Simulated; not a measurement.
Species: Fr LXX. Configuration: [Ar] (the NIST ground configuration).

Method: non-relativistic Kohn-Sham, LB94 model potential, spin-polarised, spherical densities, point nucleus; relativity is left out, which matters for an element this heavy; computed with a radial shooting solver on a logarithmic mesh with Libxc functionals.

Energy parts (hartree):
part                   energy
kinetic            17001.6257
electron-nucleus  -35447.2572
Hartree             1643.6452
(The LB94 potential has no energy functional, so no total or exchange-correlation energy is given.)

Orbitals (lengths in bohr, moments of r in powers of bohr; r(max) is where P^2 peaks):
orbital,occ.,eigenvalue (hartree),<r>,r(max)
1s,2,-3500.463,0.01737,0.01154
2s,2,-765.2617,0.07213,0.06225
2p,6,-748.0198,0.06085,0.04821
3s,2,-311.7373,0.1705,0.1625
3p,6,-304.8192,0.1605,0.1516
3d,0,-294.2588,0.1372,0.1161
4s,0,-168.8446,0.3124,0.3172

The highest occupied level is 3p at -8294.6 eV. The density falls to 0.001 e/bohr^3 at r = 0.51 bohr. The electron density at the nucleus is 4.738e+05 e/bohr^3. For comparison, the ionisation energy in NIST's Atomic Spectra Database is 8500 eV (theoretical). In exact Kohn-Sham theory the highest level is minus the ionisation energy, but local and semilocal functionals leave it too shallow, through self-interaction and a potential that decays too fast; potentials with the right tail come closer. Summed over all electrons, <r^2> = 0.2837 bohr^2, which gives a Langevin (diamagnetic) susceptibility term of -0.225 x 10^-6 cm^3/mol.

The calculation behind this needed 0.17 s (wall time) on one thread (processor not recorded).
